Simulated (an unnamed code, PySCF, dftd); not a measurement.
System: C₃H₄N₂, charge 0, singlet. C3H4N2 (SMILES c1cn[nH]c1).
B3LYP-D3(BJ)/def2-TZVP minimum from the unnamed code:
```
C
N 1 1.3538
H 2 1.0047 1 127.82
N 2 1.3442 3 119.07 1 180.00
C 4 1.3274 2 104.37 3 -180.00
H 1 1.0766 2 122.01 3 0.00
C 1 1.3768 6 131.82 2 180.00
H 7 1.0758 1 127.18 6 0.00
H 5 1.0780 4 119.69 2 -180.00
```

Wanted: enthalpy of formation at 298 K (by atomisation, with rigid-rotor harmonic-oscillator terms from PySCF's Hessian at B3LYP-D3(BJ)/def2-TZVP and the atoms' measured values of the G2/97 table; no spin-orbit terms), in kJ/mol. Radicals and triplets start from unrestricted determinants; spin-orbit coupling is neglected. Correlated methods leave the cores frozen. Rows without X2C or -DK are non-relativistic. CBS(X,Y): correlation extrapolated as X^-3, Hartree-Fock from the larger set. A bracket is a step between two methods taken in the basis named. The functionals are non-relativistic, so their misses hold any scalar relativity. Double hybrids freeze cores in their MP2 part. '+ core + X2C': CCSD(T) terms for core correlation (cc-pwCVTZ) and scalar relativity (cc-pVTZ-DK). Where a partner has so few electrons that a lower coupled-cluster level is exact, that level stands in.

Measured: 42.9 kcal/mol, 179.4 kJ/mol (CRC Handbook, as tabulated in the package chemicals); atomic spin-orbit terms, which the calculations lack, would raise the computed values.

| level | program | enthalpy of formation at 298 K (kJ/mol) | error against that value |
|---|---|---|---|
| B3LYP-D4/def2-TZVPD | unnamed code + dftd4 | 151.4 | -28.0 |
| B3LYP/def2-TZVPD | unnamed code | 179.4 | 0.0 |
| CAM-B3LYP/def2-TZVPD | unnamed code | 156.9 | -22.5 |
| B2GP-PLYP-D3(BJ)/def2-TZVPD | unnamed code + dftd3 | 212.6 | 33.2 |
| MP2/cc-pVTZ | unnamed code | 192.6 | 13.2 |
| CCSD/cc-pVDZ | unnamed code | 614.2 | 434.8 |
| CCSD/cc-pVQZ | unnamed code | 342.0 | 162.6 |
| CCSDT(Q)/cc-pVDZ | unnamed code | 539.3 | 359.9 |
| CCSD(T)/CBS(cc-pVTZ,cc-pVQZ) + [CCSDT(Q) - CCSD(T)]/cc-pVDZ + core + X2C | unnamed code | 173.2 | -6.2 |
